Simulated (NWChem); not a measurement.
|  | SMILES | formula | geometry optimised at |
|---|---|---|---|
| A | [Cl][Rb] | RbCl | PBE0/def2-SVP |
| B | O[SiH3] | SiH4O | PBE0/def2-SVP |
| C | [F][Hf]([F])([F])[Cl] | HfClF3 | PBE-D3(BJ)/def2-SVP |
| D | N[Si]I | SiNH2I, singlet | PBE0/def2-SVP |

Q: Rank by vertical ionisation energy (ΔSCF), lowest first, as NWChem gives it at r2SCAN/def2-SVP; def2 core potentials past Kr. Flexible species stand in one conformer each, which need not be the lowest.

A: A (8.55 eV), D (8.82 eV), B (10.98 eV), C (12.54 eV)
